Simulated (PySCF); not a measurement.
C3H6Cl, doublet, at a GFN2-xTB geometry.

The PySCF input:
```python
from pyscf import gto, scf, dft

mol = gto.M(
    atom='''
C     0.83519170   -0.01173686   -0.93776301
C     2.08474253   -0.17763721   -0.16953693
C    -0.25450716    0.77739373   -0.46643008
H     0.67704263   -0.66350502   -1.78253322
H     2.08522732   -1.13752773    0.35804127
Cl   -1.35014793   -0.28336693    0.71590498
H     2.94854628   -0.18908383   -0.83515052
H     2.20315945    0.61218429    0.56844018
H     0.02373643    1.60046062    0.18458636
H    -0.97775952    1.06659151   -1.22138880
''',
    basis='def2-sv(p)',
    spin=1,
    verbose=4,
)

mf = dft.UKS(mol)
mf.xc = 'r2scan'
mf = mf.density_fit(auxbasis='def2-universal-jkfit')
mf.kernel()
mf.analyze()
```

Estimate the nuclear repulsion energy that DF-R2SCAN/def2-SV(P) in PySCF returns for this input.

150.0010 Eh

Give the number of basis functions at the level DF-R2SCAN/def2-SV(P).

72

Predict the total energy from DF-R2SCAN/def2-SV(P).

-577.722333 Ha

What is the computed dipole moment (DF-R2SCAN/def2-SV(P))?

2.52 D

What HOMO energy does DF-R2SCAN/def2-SV(P) give?

-5.34 eV

These values belong to the state on which the SCF converged, which isn't shown to be the lowest.

Roughly what does it cost on one core?

around 23 core-seconds (rough).
